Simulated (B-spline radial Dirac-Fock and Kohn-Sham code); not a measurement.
Compton profile of At¹⁶⁺

System: the At¹⁶⁺ ion, configuration [Xe] 4f14 5d1.

The run's input, task.json:

```json
{"items": [{
  "Z": 85,
  "q": 16,
  "cfg": [[1, 0, 2], [2, 0, 2], [2, 1, 6], [3, 0, 2], [3, 1, 6], [3, 2, 10], [4, 0, 2], [4, 1, 6], [4, 2, 10], [4, 3, 14], [5, 0, 2], [5, 1, 6], [5, 2, 1]],
  "A": 210,
  "rrms": 5.5391,
  "do": ["scatter"],
  "s": [0.0, 0.05, 0.1, 0.15, 0.2, 0.25, 0.3, 0.35, 0.4, 0.45, 0.5, 0.6, 0.7, 0.8, 0.9, 1.0, 1.1, 1.2, 1.4, 1.6, 1.8, 2.0, 2.5, 3.0, 3.5, 4.0, 5.0, 6.0],
  "pz": [0, 0.1, 0.14, 0.2, 0.28, 0.4, 0.57, 0.81, 1.1, 1.6, 2.3, 3.3, 4.6, 6.5, 9.3, 13.0, 19.0, 26.0, 37.0, 53.0, 75.0],
  "hv_scatter": [2000, 5000, 30000, 50000, 100000, 200000, 500000, 1000000]
}]}
```

Launch: `python xray_run.py task.json out`

Method: the impulse approximation on relativistic Hartree-Fock (Dirac-Fock) wave functions, averaged over the configuration. Computed with an atomic code on a B-spline grid. pz is in atomic units of momentum; subshell profiles are per electron, for a selection of subshells; open shells are spread over both j values by their weights.

```csv
pz,J total,J 4s1/2,J 4p1/2,J 4f5/2,J 5d5/2
0,4.831,0.132,0.0828,0.0546,0.153
0.28,4.813,0.131,0.0828,0.0546,0.153
0.4,4.794,0.130,0.0828,0.0546,0.153
0.57,4.755,0.128,0.0828,0.0546,0.153
0.81,4.674,0.124,0.0827,0.0546,0.153
1.1,4.537,0.118,0.0825,0.0546,0.152
1.6,4.208,0.104,0.0816,0.0546,0.144
2.3,3.659,0.0809,0.0785,0.0546,0.114
3.3,3.019,0.0497,0.0688,0.0539,0.0531
4.6,2.508,0.0237,0.0492,0.0507,0.0124
6.5,1.830,0.0136,0.0218,0.0401,0.00750
9.3,1.078,0.0121,0.00648,0.0219,0.00363
13,0.6151,0.00451,0.00542,0.00792,0.000679
19,0.2978,0.00131,0.00208,0.00136,0.000465
26,0.1485,0.000996,0.000414,0.000193,0.000242
37,0.06147,0.000194,0.000308,1.33e-05,4.86e-05
53,0.02295,4.09e-05,0.000153,< 1e-6,4.93e-06
75,0.008549,3.43e-05,4.06e-05,< 1e-6,< 1e-6
```

J(0) = 4.831. The 5p3/2 subshell gives the largest part, 15 %.

Mean momentum ⟨p⟩ by subshell (a.u.): 1s1/2 96.3, 2s1/2 34.3, 2p1/2 44.8, 2p3/2 37.7, 3s1/2 17.2, 3p1/2 20.5, 3p3/2 18.4, 3d3/2 22.1, 3d5/2 21.4, 4s1/2 9.08, 4p1/2 10.2, 4p3/2 9.32, 4d3/2 10.4, 4d5/2 10.1, 4f5/2 10.9, 4f7/2 10.7, 5s1/2 4.56, 5p1/2 4.93, 5p3/2 4.59, 5d3/2 4.81, 5d5/2 4.72.
